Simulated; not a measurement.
Exchange energies: the exact (Fock) value of the Kohn-Sham orbitals and density-functional approximations, as 100 (|E| - |E exact|)/|E exact|, negative where the magnitude is too small. Species: Sr [Kr] 5s2; Re+ [Xe] 4f14 5d5 6s1; Fr+ [Rn]. All-electron calculation, non-relativistic Kohn-Sham, exchange-only LDA, spin-polarised, spherical densities, point nucleus. Program: a radial shooting solver on a logarithmic mesh with Libxc functionals. Every spin shell is full or empty, so the densities are truly spherical. Functionals are evaluated on that one density, not self-consistently.

\begin{tabular}{lrrr}
functional & Sr & Re+ & Fr+ \\ \hline
exact (hartree) & -101.752 & -309.662 & -394.078 \\
LDA & -5.41 & -3.81 & -3.70 \\
B88 & +0.07 & +0.18 & +0.02 \\
PBEsol & -2.47 & -1.74 & -1.78 \\
PW91 & +0.03 & +0.16 & 0.00 \\
PW86 & +0.02 & -0.25 & -0.46 \\
OPTX & +0.93 & +1.93 & +1.94 \\
WC & -0.93 & -0.53 & -0.64 \\
AM05 & -5.00 & -3.60 & -3.52 \\
B86b & +0.07 & +0.12 & -0.05 \\
APBE & +0.42 & +0.37 & +0.19 \\
TPSS & -0.13 & -0.31 & -0.48 \\
revTPSS & -0.83 & -0.80 & -0.93 \\
SCAN & +0.24 & +0.15 & +0.01 \\
MS2 & -0.45 & -0.57 & -0.70 \\
Tao-Mo & -0.69 & -0.73 & -0.87 \\
\end{tabular}

Timing: 3 timed runs behind this took 0.17 to 0.27 s of wall time each, on one thread (processor not recorded).
